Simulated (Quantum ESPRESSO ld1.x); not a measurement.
Input (ld1.x (Quantum ESPRESSO 7.5)):

```
 &input
    zed=84.0,
    iswitch=1,
    rel=2,
    dft='BLYP',
    config='[Kr] 4d1',
    rel_dist='average',
    verbosity='high',
    lsmall=.true.,
    prefix='ld1',
    max_out_wfc=37,
    file_charge='ld1.rho',
 /
```

Command: `OMP_NUM_THREADS=1 ld1.x < ld1.in > ld1.out`

It prints, in part:

```
     Program LD1 v.7.5 starts

     --------------------------- All-electron run ----------------------------

     dirac relativistic calculation

     atomic number is 84.00
     dft =BLYP   lsd =0 sic =0 latt =0  beta=0.20 tr2=1.0E-14
     Exchange-correlation= BLYP
                           (   1   3   1   3   0   0   0)
     mesh =2131 r(mesh) = 100.40211 a.u. xmin = -8.00 dx = 0.00800
     1 Ry =  13.60569312 eV, c = 137.03599908

     n l j   nl                  e(Ry)          e(Ha)          e(eV)
     Spin orbit split results
     1 0 0.5 1S 1( 2.00)   -7018.756775626   -3509.378387813 -95495.0507941
     2 0 0.5 2S 1( 2.00)   -1408.344754934    -704.172377467 -19161.5065470
     2 1 0.5 2P 1( 2.00)   -1360.594487986    -680.297243993 -18511.8310684
     2 1 1.5 2P 1( 4.00)   -1179.765116596    -589.882558298 -16051.5221336
     3 0 0.5 3S 1( 2.00)    -467.434271996    -233.717135998  -6359.7672600
     3 1 0.5 3P 1( 2.00)    -446.410996064    -223.205498032  -6073.7310192
     3 1 1.5 3P 1( 4.00)    -404.528125276    -202.264062638  -5503.8855321
     4 0 0.5 4S 1( 2.00)    -217.279725794    -108.639862897  -2956.2412710
     4 1 0.5 4P 1( 2.00)    -208.066116665    -104.033058333  -2830.8837326
     4 1 1.5 4P 1( 4.00)    -194.450144149     -97.225072074  -2645.6289890
     3 2 1.5 3D 1( 4.00)    -371.126337916    -185.563168958  -5049.4310635
     3 2 2.5 3D 1( 6.00)    -362.197855278    -181.098927639  -4927.9528687
     4 2 1.5 4D 1( 0.40)    -180.123266464     -90.061633232  -2450.7018878
     4 2 2.5 4D 1( 0.60)    -177.235688698     -88.617844349  -2411.4143909
     Averaged results
     1 0     1S 1( 2.00)   -7018.756775626   -3509.378387813 -95495.0507941
     2 0     2S 1( 2.00)   -1408.344754934    -704.172377467 -19161.5065470
     2 1     2P 1( 6.00)   -1240.041573726    -620.020786863 -16871.6251119
     3 0     3S 1( 2.00)    -467.434271996    -233.717135998  -6359.7672600
     3 1     3P 1( 6.00)    -418.489082205    -209.244541103  -5693.8340278
     4 0     4S 1( 2.00)    -217.279725794    -108.639862897  -2956.2412710
     4 1     4P 1( 6.00)    -198.988801654     -99.494400827  -2707.3805702
     3 2     3D 1(10.00)    -365.769248333    -182.884624166  -4976.5441466
     4 2     4D 1( 1.00)    -178.390719805     -89.195359902  -2427.1293897

     final scf error:  3.7E-16 reached in  22 iterations

     Etot =  -41422.320642 Ry,  -20711.160321 Ha, -563579.383100 eV

     Ekin =   49227.999553 Ry,   24613.999776 Ha,  669781.054973 eV
     Encl =  -98430.466282 Ry,  -49215.233141 Ha,-1339214.718187 eV
     Eh   =    8406.588704 Ry,    4203.294352 Ha,  114377.466116 eV
     Exc  =    -626.442617 Ry,    -313.221308 Ha,   -8523.186002 eV

     normalization and overlap integrals

     s(1S/1S) =  1.000000  <r> =   0.0155  <r2> =    0.0003  r(max) =   0.0094
     LC norm =  0.89654899 + SC norm =  0.10345101 =  1.00000000
     s(2S/2S) =  1.000000  <r> =   0.0646  <r2> =    0.0050  r(max) =   0.0553
     LC norm =  0.97600920 + SC norm =  0.02399080 =  1.00000000
     s(2P/2P) =  1.000000  <r> =   0.0529  <r2> =    0.0035  r(max) =   0.0408
     LC norm =  0.97593177 + SC norm =  0.02406823 =  1.00000000
     s(2P/2P) =  1.000000  <r> =   0.0620  <r2> =    0.0047  r(max) =   0.0483
     LC norm =  0.97897350 + SC norm =  0.02102650 =  1.00000000
     s(3S/3S) =  1.000000  <r> =   0.1660  <r2> =    0.0316  r(max) =   0.1552
     LC norm =  0.99168564 + SC norm =  0.00831436 =  1.00000000
     s(3P/3P) =  1.000000  <r> =   0.1566  <r2> =    0.0286  r(max) =   0.1445
     LC norm =  0.99175181 + SC norm =  0.00824819 =  1.00000000
     s(3P/3P) =  1.000000  <r> =   0.1723  <r2> =    0.0344  r(max) =   0.1603
     LC norm =  0.99260102 + SC norm =  0.00739898 =  1.00000000
     s(4S/4S) =  1.000000  <r> =   0.3351  <r2> =    0.1265  r(max) =   0.3293
     LC norm =  0.99639458 + SC norm =  0.00360542 =  1.00000000
     s(4P/4P) =  1.000000  <r> =   0.3307  <r2> =    0.1241  r(max) =   0.3241
     LC norm =  0.99646646 + SC norm =  0.00353354 =  1.00000000
     s(4P/4P) =  1.000000  <r> =   0.3540  <r2> =    0.1419  r(max) =   0.3511
     LC norm =  0.99673524 + SC norm =  0.00326476 =  1.00000000
     s(3D/3D) =  1.000000  <r> =   0.1491  <r2> =    0.0260  r(max) =   0.1241
     LC norm =  0.99275214 + SC norm =  0.00724786 =  1.00000000
     s(3D/3D) =  1.000000  <r> =   0.1539  <r2> =    0.0275  r(max) =   0.1281
     LC norm =  0.99297568 + SC norm =  0.00702432 =  1.00000000
     s(4D/4D) =  1.000000  <r> =   0.3408  <r2> =    0.1330  r(max) =   0.3319
     LC norm =  0.99688495 + SC norm =  0.00311505 =  1.00000000
     s(4D/4D) =  1.000000  <r> =   0.3473  <r2> =    0.1379  r(max) =   0.3400
     LC norm =  0.99695264 + SC norm =  0.00304736 =  1.00000000

     LC charge = 36.44860414 + SC charge =  0.55139586 = 37.00000000

     ------------------------ End of All-electron run ------------------------
```

Run on one thread of a shared host, so times are rough (Intel(R) Xeon(R) Processor @ 2.60GHz): 0.59 s of CPU time, 0.87 s wall, 22 iterations on 2131 mesh points.
